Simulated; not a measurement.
Born–Oppenheimer molecular dynamics of CH₂F₂Mg (6 atoms, charge 0, multiplicity 1). It starts from a relaxed structure.

These are results of an electronic-structure code, RKS PBE0/def2-SVP, not measurements.

```json
{"ensemble": "NVT, Langevin thermostat", "time step": "1 fs", "steps asked": "100", "set temperature": "100 K", "friction": "0.02 /fs", "seed": "587780"}
```

First frame:

```xyz
6
Properties=species:S:1:pos:R:3
F -1.363 0.869 0.065
C 0.047 0.788 0.119
Mg 0.227 -1.284 -0.180
F 0.260 -3.028 -0.437
H 0.456 1.457 -0.659
H 0.374 1.197 1.092
```

**Question.** What does the run give?

**Answer.** The run went to its last step.

```yaml
steps_done: 100
time_covered: 100 fs
mean_temperature_over_the_second_half: 68 K
spread_of_the_potential_energy_over_the_second_half: 2.0 meV per atom
mean_potential_energy_of_the_second_half_above_the_start: 7.1 meV per atom
```

The mean temperature of the second half is 32 % below the set value. A run of 0.1 ps of so small a system gives no equilibrium averages.

**Question.** What happens to the structure?

**Answer.** The same pairs are bonded in the first frame and the last. Pairs count as bonded within 1.25 times the sum of covalent radii (0.12 Å more for H–H). Another seed would give other details.

**Question.** How do temperature and energy run in time?

**Answer.** 
```
time (fs)  T (K)  potential energy less start (eV)
      0.0     83                             0.000
      5.0     66                             0.017
     10.0     72                             0.039
     15.0     61                             0.037
     20.0     77                             0.027
     25.0     97                             0.035
     30.0     67                             0.065
     35.0     47                             0.081
     40.0     57                             0.058
     45.0     95                             0.029
     50.0    100                             0.040
     55.0     83                             0.045
     60.0     87                             0.044
     65.0    102                             0.029
     70.0     75                             0.046
     75.0     66                             0.057
     80.0     71                             0.052
     85.0     61                             0.048
     90.0     40                             0.043
     95.0     59                             0.020
    100.0     54                             0.030
```

The run took 3.8 min on 1 thread of Arm Neoverse N1 (shared host), peak memory 0.24 GiB.
